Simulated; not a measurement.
Initial-state core-level shifts of neutral bohrium when its valence configuration changes from [Rn] 5f14 6d5 7s2. Method: Dirac Kohn-Sham, PBEsol, spin-unpolarised, spherical densities, finite nucleus; open shells are shared between the two j in proportion to 2j + 1; Fermi nuclear charge, rms radius 5.97 fm (estimated from 0.836 A^(1/3) + 0.57 fm); computed with a radial shooting solver on a logarithmic mesh with Libxc functionals. Shifts are changes of the shell-averaged eigenvalues in eV (positive: less bound); the change of the density at the nucleus, which sets a Mossbauer isomer shift, is in e/bohr^3, on a base of 2.241e+07.

| valence | 2s | 2p | 4s | 6p | density at nucleus |
|---|---|---|---|---|---|
| 5f14 6d5 7s1.5 7p0.5 | -1.009 | -1.009 | -1.012 | -1.006 | -360 |
| 5f14 6d6 7s1 | +1.219 | +1.219 | +1.203 | +1.099 | -875 |
| 5f14 6d3 7s2 7p2 | -6.938 | -6.935 | -6.887 | -6.478 | +497 |
| 5f13.5 6d5 7s2 7p0.5 | -5.420 | -5.412 | -5.647 | -3.051 | +428 |
| 5f14 6d5 7s1 7p1 | -1.950 | -1.949 | -1.955 | -1.939 | -744 |
| 5f13 6d5 7s2 7p1 | -10.989 | -10.972 | -11.444 | -6.143 | +874 |
| 5f12 6d7 7s2 | -14.903 | -14.872 | -15.875 | -5.375 | +1255 |
| 5f14 6d4 7s2 7p1 | -3.430 | -3.429 | -3.411 | -3.245 | +235 |
| 5f14 6d7 | +2.247 | +2.248 | +2.220 | +2.035 | -1677 |

Run times: 10 timed runs behind this took 0.21 to 0.24 s of wall time each (median 0.23 s), on one thread (processor not recorded).
